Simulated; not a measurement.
A set of 12 reactions (group exchange), with CCSD(T)/CBS values in kJ/mol:

```csv
reaction,ΔE
`[AlH2][SiH]([SiH3])CCl` + `OC=C(F)F` → `FC(F)=[CH][AlH2]` + `O[SiH]([SiH3])CCl`,-194.8
`BB1CC1` + `CC` → `CCB1CC1` + BH₃,31.9
`C[SiH2]C=O` + `BN(C)C` → `B[SiH2]C` + `CN(C)C=O`,105.4
`C=C/C=C\C` + `CCC` → `C/C=C\C(C)C` + `C=C`,20.8
`CBCN` + `C=C(Cl)I` → `NCBCl` + `C=C(C)I`,-139.4
`BCC(O)=S` + `C=CSC` → `BC(=C)SC` + `CC(O)=S`,-46.4
`C[O][Al]([NH2])[Cl]` + `C=C(O)Cl` → `[NH2][AlH][Cl]` + `CO/C=C(\O)Cl`,206.6
`[SeH][SiH]1CS1` + `CNC` → `CNC[SeH]` + `C1[SiH2]S1`,112.2
`[SiH3][SiH2][GaH2]` + `N/C(O)=[N]\[AlH2]` → `[AlH2][SiH2][SiH2][GaH2]` + `N=C(N)O`,93.9
`OCO[SiH2]O` + `OCO` → `OCC(O)O` + `O[SiH2]O`,-47.8
`BCBCC` + `C#CC` → `BCBCC#C` + `CC`,-3.4
`[F][Cd][O][SiH3]` + `NC1(O)C=N1` → `[OH][Cd][O][SiH3]` + `NC1(F)C=N1`,28.1
```

Gas-phase electronic energies from the program, PBE0-D4/def2-TZVP geometries. CCSD(T)/CBS is the MP2 limit (def2-TZVPP, def2-QZVPP) plus CCSD(T) − MP2 in def2-TZVPP, frozen cores. This one scheme is used for every species. Double bonds are as drawn, so ΔE can hold a change between cis and trans. DFT in def2-TZVPP. B3LYP here is the variant with VWN-RPA as its local correlation; programs differ in this. Elements past krypton have def2 core potentials. For Cd, Ga, I, Se outer-core shells are correlated without core-valence functions, which leaves a few kJ/mol of doubt a bond. Scalar relativity is left out up to krypton. One conformer a species, not always the lowest. Close contacts that the SMILES don't draw, and that count in the energies: Cl···Al 2.56 Å in `[AlH2][SiH]([SiH3])CCl`.

(1) Give the mean, mean absolute and largest difference (level minus CCSD(T)/CBS, kJ/mol) for: r2SCAN-D4, B3LYP-D4, ωB97X-V, ωB97M-V, PBE, PBE0, B3LYP, CCSD/def2-TZVPP, CCSD(T)/def2-TZVPP, HF/def2-QZVPP, MP2/def2-QZVPP, SCS-MP2/def2-QZVPP, MP2/CBS(def2), CCSD/CBS(def2). (An estimate is asked.)

The largest T1 diagnostic in the set is 0.017, for `CC(O)=S` (customary mark 0.02).

CCSD(T)/CBS is a level of theory with its own doubt, and the functionals carry their triple-zeta basis error, so these figures describe this set and don't rank the functionals.

Results:

(1) The calculation gave: 
```
             level  mean  mean absolute  largest
         r2SCAN-D4   0.0            8.3    -26.2
          B3LYP-D4   2.4            5.2     10.6
           ωB97X-V   0.0            4.2    -12.3
           ωB97M-V   0.2            2.5      8.3
               PBE   0.5           14.8    -31.6
              PBE0   0.2           10.2     22.5
             B3LYP   4.0            7.3     14.1
   CCSD/def2-TZVPP   0.4            3.7     14.6
CCSD(T)/def2-TZVPP  -1.1            2.0     -4.9
     HF/def2-QZVPP   6.4           16.4     79.9
    MP2/def2-QZVPP  -1.8            5.5    -16.2
SCS-MP2/def2-QZVPP   0.4            5.1    -15.4
     MP2/CBS(def2)  -1.5            5.5    -16.7
    CCSD/CBS(def2)   1.5            2.9     16.1
```

Wall-clock times of runs on species here (4 to 18 atoms): PBE0-D4/def2-TZVPP single point (47 runs), 0.45 to 16 s each on 2 to 4 threads, plus one NVIDIA H100 GPU for one of the runs; r2SCAN-D4/def2-TZVPP single point (47 runs), 0.9 to 18 s each on 2 to 4 threads, plus one NVIDIA H100 GPU for one of the runs; wB97X-V/def2-TZVPP single point (47 runs), 1.3 to 17 s each on 2 to 4 threads, plus one NVIDIA H100 GPU for one of the runs; wB97M-V/def2-TZVPP single point (47 runs), 1.5 to 23 s each on 2 to 4 threads, plus one NVIDIA H100 GPU for one of the runs; PBE0-D4/def2-TZVP relaxation (47 runs), 2 s to 3.2 min each on 2 to 4 threads, plus one NVIDIA H100 GPU for one of the runs; PBE0-D4/def2-TZVP vibrational analysis (33 runs), 3.5 s to 5 min each on 2 to 4 threads. They ran on various AMD EPYC, Arm Neoverse and Intel Xeon processors (where recorded). Some hosts and some GPUs were shared, so the times are rough. The program was a development build.
